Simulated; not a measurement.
Results of a calculation; reference values are marked as such.
The tin ion Sn3+, configuration [Kr] 4d10 5s1.

Level of theory: scalar-relativistic Kohn-Sham, PBE, spin-polarised, spherical densities, finite nucleus; open shells are filled with parallel spins first (spin-orbit coupling, left out, can overturn this in heavy ions); Fermi nuclear charge, rms radius 4.6519 fm (a radial shooting solver on a logarithmic mesh with Libxc functionals).

Energy parts (Ry):
total: -12350.29567
kinetic: 12894.14058
electron-nucleus: -29763.07014
Hartree: 4846.65583
exchange-correlation: -328.02194

Orbitals (lengths in bohr, moments of r in powers of bohr; <r^-3> diverges for s and p1/2):
| orbital | occ. | eigenvalue (Ry) | <1/r> | <r^2> | <r^4> | <r^-3> |
|---|---|---|---|---|---|---|
| 1s up | 1 | -2134.577 | 53.08 | 0.001143 | 3.406e-06 | - |
| 1s down | 1 | -2134.573 | 53.08 | 0.001143 | 3.406e-06 | - |
| 2s up | 1 | -324.0974 | 12.11 | 0.01857 | 0.0005925 | - |
| 2s down | 1 | -324.0961 | 12.11 | 0.01857 | 0.0005925 | - |
| 2p up | 3 | -291.1769 | 11.65 | 0.01466 | 0.0004262 | 4696 |
| 2p down | 3 | -291.1753 | 11.65 | 0.01466 | 0.0004262 | 4696 |
| 3s up | 1 | -64.30020 | 4.302 | 0.1317 | 0.02645 | - |
| 3s down | 1 | -64.29722 | 4.302 | 0.1317 | 0.02645 | - |
| 3p up | 3 | -53.54040 | 4.095 | 0.1323 | 0.02799 | 869.5 |
| 3p down | 3 | -53.53737 | 4.095 | 0.1323 | 0.02799 | 869.6 |
| 3d up | 5 | -36.97388 | 3.865 | 0.1175 | 0.02549 | 119.6 |
| 3d down | 5 | -36.97127 | 3.865 | 0.1175 | 0.02548 | 119.6 |
| 4s up | 1 | -12.01422 | 1.695 | 0.7580 | 0.8554 | - |
| 4s down | 1 | -12.00728 | 1.695 | 0.7570 | 0.8518 | - |
| 4p up | 3 | -8.76347 | 1.539 | 0.8953 | 1.241 | 156.5 |
| 4p down | 3 | -8.75404 | 1.540 | 0.8923 | 1.230 | 156.8 |
| 4d up | 5 | -4.05712 | 1.227 | 1.387 | 3.427 | 14.77 |
| 4d down | 5 | -4.03425 | 1.234 | 1.368 | 3.316 | 14.93 |
| 5s up | 1 | -2.68215 | 0.6100 | 5.027 | 37.01 | - |
| 5s down | 0 | -2.59714 | 0.6120 | 5.001 | 36.58 | - |
| 5p up | 0 | -2.00601 | 0.5159 | 6.896 | 70.31 | 18.15 |
| 5p down | 0 | -1.91804 | 0.5174 | 6.846 | 69.40 | 18.23 |

The highest occupied level is 5s up at -36.493 eV. Summed over all electrons, <r^2> = 28.04 bohr^2, which gives a Langevin (diamagnetic) susceptibility term of -22.2 x 10^-6 cm^3/mol. The electron density at the nucleus is 1.966e+05 e/bohr^3 (large components only). For comparison, the ionisation energy in NIST's Atomic Spectra Database is 40.74 eV (measured). In exact Kohn-Sham theory the highest level is minus the ionisation energy, but local and semilocal functionals leave it too shallow, through self-interaction and a potential that decays too fast; potentials with the right tail come closer. Spin moment in Bohr magnetons: 1. The density falls to 0.001 e/bohr^3 at r = 3.32 bohr. The spin density at the nucleus is 52.81 e/bohr^3 (1s 0.22, 2s 0.10, 3s -0.02, 4s -0.15, 5s 52.66).

Timing: the calculation behind this took 0.21 s (wall time) on one thread of Arm Neoverse V2. The host was shared with other jobs.
